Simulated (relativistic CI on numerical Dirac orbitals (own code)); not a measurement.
# Crystal-field levels of Es2+, 5f11

Calculated by Dirac-Coulomb-Breit CI, KLI orbitals optimised for each configuration, model QED (radiative potential, 1s self-energy scaled to tabulated hydrogen-like ionisation energies), valence Slater integrals scaled by 0.8, one configuration in a parametric crystal field (own radial code).

Field parameters in Wybourne normalisation. The field is a parameter set, without covalency.

S and J are read from ⟨S²⟩ = S(S + 1) and ⟨J²⟩ = J(J + 1) of each level; they are not fictitious spins.

D3d, B20 = -2030, B40 = -570, B43 = 790, B60 = -190, B63 = -560, B66 = -690 cm⁻¹, the lowest 10 levels:

```
E (cm⁻¹)  Degeneracy  Irrep     S     J
     0.0           2  Γ5+Γ6  1.42  7.50
     246           2     Γ4  1.42  7.50
     305           2     Γ4  1.42  7.50
     311           2  Γ5+Γ6  1.43  7.50
     347           2     Γ4  1.43  7.50
     547           2     Γ4  1.42  7.50
     678           2  Γ5+Γ6  1.42  7.50
     754           2     Γ4  1.42  7.50
    8333           2     Γ4  1.00  4.51
    8368           2  Γ5+Γ6  1.00  4.52
```

Principal g values of the ground doublet: 0.00, 0.00, 17.58.

C2v, B20 = 540, B22 = 60, B40 = -590, B42 = 370, B44 = -330, B60 = -50, B62 = 320, B64 = -100, B66 = 640 cm⁻¹, the lowest 10 levels:

```csv
E (cm⁻¹),Degeneracy,S,J
0.0,2,1.42,7.50
36.5,2,1.42,7.50
105,2,1.42,7.50
159,2,1.42,7.50
263,2,1.42,7.50
277,2,1.42,7.50
352,2,1.42,7.50
378,2,1.42,7.50
8233,2,1.00,4.50
8278,2,1.00,4.51
```

Principal g values of the ground doublet: 1.27, 2.39, 14.50.

D3h, B20 = 170, B40 = -470, B60 = -480, B66 = 160 cm⁻¹, the lowest 10 levels:

```tsv
E (cm⁻¹)	Degeneracy	S	J
0.0	2	1.42	7.50
16.0	2	1.42	7.50
42.6	2	1.42	7.50
62.4	2	1.42	7.50
85.0	2	1.42	7.50
97.6	2	1.42	7.50
164	2	1.42	7.50
207	2	1.42	7.50
8190	2	1.00	4.50
8212	2	1.00	4.50
```

Principal g values of the ground doublet: 1.91, 8.76, 8.76.

D4h, B20 = -1950, B40 = 910, B44 = 1920, B60 = 1020, B64 = 730 cm⁻¹, the lowest 16 levels:

```tsv
E (cm⁻¹)	Degeneracy	Irrep	S	J
0.0	2	Γ7	1.42	7.49
162	2	Γ7	1.42	7.49
280	2	Γ6	1.42	7.49
374	2	Γ6	1.42	7.49
665	2	Γ6	1.42	7.50
680	2	Γ7	1.42	7.50
840	2	Γ7	1.43	7.50
844	2	Γ6	1.43	7.50
8350	2	Γ6	1.00	4.53
8518	2	Γ7	1.01	4.53
8536	2	Γ6	1.00	4.54
8610	2	Γ7	1.01	4.53
8907	2	Γ6	1.00	4.53
10040	2	Γ6	1.04	5.53
10070	2	Γ7	1.03	5.51
10126	2	Γ7	1.04	5.52
```

Principal g values of the ground doublet: 0.97, 0.97, 14.36.

C2v, B20 = -440, B22 = -310, B40 = -1090, B42 = 40, B44 = 180, B60 = -100, B62 = -540, B64 = -690, B66 = -650 cm⁻¹, the lowest 16 levels:

| E (cm⁻¹) | Degeneracy | S | J |
| --- | --- | --- | --- |
| 0.0 | 2 | 1.42 | 7.50 |
| 42.6 | 2 | 1.43 | 7.50 |
| 116 | 2 | 1.42 | 7.50 |
| 262 | 2 | 1.42 | 7.50 |
| 352 | 2 | 1.42 | 7.50 |
| 440 | 2 | 1.42 | 7.50 |
| 451 | 2 | 1.42 | 7.50 |
| 551 | 2 | 1.42 | 7.50 |
| 8282 | 2 | 0.99 | 4.50 |
| 8321 | 2 | 1.00 | 4.52 |
| 8411 | 2 | 1.00 | 4.52 |
| 8514 | 2 | 1.00 | 4.51 |
| 8546 | 2 | 1.01 | 4.51 |
| 9940 | 2 | 1.02 | 5.50 |
| 9949 | 2 | 1.03 | 5.51 |
| 9977 | 2 | 1.03 | 5.51 |

Principal g values of the ground doublet: 1.54, 3.70, 13.62.

The next free-ion level lies 8153 cm⁻¹ above the lowest; the field splits the ground level into components whose J stays near 15/2 as long as their spread is small against that gap.

Levels of this model without a field, named by their leading LS term (the scale mimics covalency, so terms lie below those of the real free ion): 4I°_15/2 0, 2G°_9/2 8153, 2H°_11/2 9735, 4I°_13/2 10763, 2P°_3/2 12799, 4I°_9/2 17408, 2D°_5/2 19220, 4I°_11/2 19521 cm⁻¹.
